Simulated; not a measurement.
The nobelium ion No4+, configuration [Rn] 5f11.75 6f0.25 (fractional occupations, a model configuration).

All-electron calculation, scalar-relativistic Kohn-Sham, OLYP, spin-unpolarised, spherical densities, point nucleus. Program: a radial shooting solver on a logarithmic mesh with Libxc functionals.

Energy parts (eV):
total: -995936.53
kinetic: 1239594.53
electron-nucleus: -2579717.95
Hartree: 360022.14
exchange-correlation: -15835.24

Orbitals (lengths in bohr, moments of r in powers of bohr; r(max) is where P^2 peaks):
orbital   occ.  eigenvalue (eV)    r(max)
1s           2        -150511.7  0.006596
2s           2        -29377.71   0.04072
2p           6        -23317.90   0.03613
3s           2        -7691.277    0.1163
3p           6        -6050.062    0.1221
3d          10        -4867.698    0.1004
4s           2        -2109.363    0.2579
4p           6        -1576.510    0.2815
4d          10        -1125.767    0.2839
4f          14        -675.6292    0.2418
5s           2        -528.8068    0.5222
5p           6        -356.7041    0.5877
5d          10        -200.2894    0.6529
5f       11.75         -56.9831    0.7727
6s           2        -113.6014     1.081
6p           6         -71.6760     1.307
6d           0         -37.0120     1.742
6f        0.25         -17.3350     3.322
7s           0         -36.4852     2.495

The highest occupied level is 6f at -17.335 eV. The configuration is held as typed, so some empty levels lie below it. Summed over all electrons, <r^2> = 46.65 bohr^2, which gives a Langevin (diamagnetic) susceptibility term of -37 x 10^-6 cm^3/mol.

Cost: the run behind this took 0.23 s on one thread (processor not recorded).
